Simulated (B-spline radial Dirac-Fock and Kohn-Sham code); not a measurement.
**Photoelectron lines of Pu⁵⁺ at 300 eV**

System: plutonium as Pu⁵⁺, [Rn] 5f3.

These are calculated numbers from an atomic code on a B-spline grid; the model is independent-particle photoionisation in a Dirac-Hartree-Slater potential with a Latter tail, all multipoles, thresholds from Dirac-Fock ΔSCF. The asymmetry parameter β is from the dipole term alone. Kinetic energies are from the vacuum level. Open shells are spread statistically over j, without multiplet splitting.

```
  subshell  electrons  binding (eV)  kinetic (eV)  σ (kb)      β
O3 (5p3/2)          4         292.7          7.27       ?      ?
O4 (5d3/2)          4         184.7         115.3    95.6  -0.31
O5 (5d5/2)          6         175.1         124.9     157  -0.67
O6 (5f5/2)       1.29         65.56         234.4    31.3  -0.43
O7 (5f7/2)       1.71         64.35         235.6    45.9  -0.33
   P1 (6s)          2         114.5         185.5    23.6   0.90
P2 (6p1/2)          2         89.88         210.1    19.0   0.07
P3 (6p3/2)          4         77.07         222.9    61.1   0.03
```

Question: What are σ and β for O3 (5p3/2)?

Answer: σ = 256 kb, the largest of all subshells and 37 % of the total, and β = -0.75.
